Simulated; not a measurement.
Geometry optimisation, RKS PBE-D4/def2-SVP.

Input file:

```yaml
crystal:
  periodic: [false, false, false]
  atoms:
    - { symbol: In, position_ang: [0.020419, 0.202165, 0.192502] }
    - { symbol: C, position_ang: [0.005847, 0.11847, 2.364608] }
    - { symbol: H, position_ang: [-0.963628, -0.316976, 2.673881] }
    - { symbol: H, position_ang: [0.857176, -0.499391, 2.710248] }
    - { symbol: H, position_ang: [0.104698, 1.146419, 2.770355] }
    - { symbol: Cl, position_ang: [1.973239, 0.112389, -1.141299] }
    - { symbol: Cl, position_ang: [-1.943499, 0.427724, -1.114335] }
    - { symbol: H, position_ang: [-0.288532, -2.60784, 1.107011] }
    - { symbol: H, position_ang: [-0.237919, -2.050259, 1.566629] }
basis:
  gaussian: { orbitals: def2-SVP }
hamiltonian:
  xc: pbe
  dispersion: d4
relax:
  f_tol: 0.03
  max_steps: 50
```

Launched with:

```bash
$ dft run input.yaml --threads 2 --pin off --max-ram 3072MiB --backend cpu --events-out ev --progress --plain --runs-dir out
```

Question: Where does it end, and by what steps?

Answer: It converged. The force dipped under the threshold on the way, but the program's further checks kept it going. After 24 steps the energy has fallen by 0.182 eV; H9 moved furthest, 0.87 Å.

```json
{"step": "0", "energy less start (eV)": "0.0000", "largest force component (eV/Å)": "1.434", "accepted": "yes"}
{"step": "1", "energy less start (eV)": "-0.1079", "largest force component (eV/Å)": "0.098", "accepted": "yes"}
{"step": "2", "energy less start (eV)": "-0.1337", "largest force component (eV/Å)": "0.247", "accepted": "yes"}
{"step": "3", "energy less start (eV)": "-0.1408", "largest force component (eV/Å)": "0.152", "accepted": "yes"}
{"step": "4", "energy less start (eV)": "-0.1535", "largest force component (eV/Å)": "0.171", "accepted": "yes"}
{"step": "5", "energy less start (eV)": "-0.1593", "largest force component (eV/Å)": "0.283", "accepted": "yes"}
{"step": "6", "energy less start (eV)": "-0.1628", "largest force component (eV/Å)": "0.230", "accepted": "yes"}
{"step": "7", "energy less start (eV)": "-0.1653", "largest force component (eV/Å)": "0.086", "accepted": "yes"}
{"step": "8", "energy less start (eV)": "-0.1657", "largest force component (eV/Å)": "0.013", "accepted": "yes"}
{"step": "9", "energy less start (eV)": "-0.1657", "largest force component (eV/Å)": "0.008", "accepted": "yes"}
{"step": "10", "energy less start (eV)": "-0.1658", "largest force component (eV/Å)": "0.009", "accepted": "yes"}
{"step": "11", "energy less start (eV)": "-0.1659", "largest force component (eV/Å)": "0.017", "accepted": "yes"}
{"step": "12", "energy less start (eV)": "-0.1662", "largest force component (eV/Å)": "0.032", "accepted": "yes"}
{"step": "13", "energy less start (eV)": "-0.1665", "largest force component (eV/Å)": "0.055", "accepted": "yes"}
{"step": "14", "energy less start (eV)": "-0.1672", "largest force component (eV/Å)": "0.084", "accepted": "yes"}
{"step": "15", "energy less start (eV)": "-0.1681", "largest force component (eV/Å)": "0.110", "accepted": "yes"}
{"step": "16", "energy less start (eV)": "-0.1458", "largest force component (eV/Å)": "1.034", "accepted": "no"}
{"step": "17", "energy less start (eV)": "-0.1717", "largest force component (eV/Å)": "0.092", "accepted": "yes"}
{"step": "18", "energy less start (eV)": "-0.1717", "largest force component (eV/Å)": "0.457", "accepted": "no"}
{"step": "19", "energy less start (eV)": "-0.1742", "largest force component (eV/Å)": "0.083", "accepted": "yes"}
{"step": "20", "energy less start (eV)": "-0.1764", "largest force component (eV/Å)": "0.153", "accepted": "yes"}
{"step": "21", "energy less start (eV)": "-0.1780", "largest force component (eV/Å)": "0.121", "accepted": "yes"}
{"step": "22", "energy less start (eV)": "-0.1749", "largest force component (eV/Å)": "0.445", "accepted": "no"}
{"step": "23", "energy less start (eV)": "-0.1797", "largest force component (eV/Å)": "0.066", "accepted": "yes"}
{"step": "24", "energy less start (eV)": "-0.1817", "largest force component (eV/Å)": "0.010", "accepted": "yes"}
```

```xyz
9
Properties=species:S:1:pos:R:3
In 0.057 0.092 0.394
C 0.050 0.398 2.528
H -0.893 -0.004 2.940
H 0.925 -0.121 2.960
H 0.120 1.484 2.724
Cl 2.025 -0.022 -0.923
Cl -1.895 -0.063 -0.947
H -0.714 -2.544 0.476
H -0.147 -2.686 0.979
```

Run time: 52 s on 2 threads of Arm Neoverse V1 (shared host), peak memory 0.14 GiB.
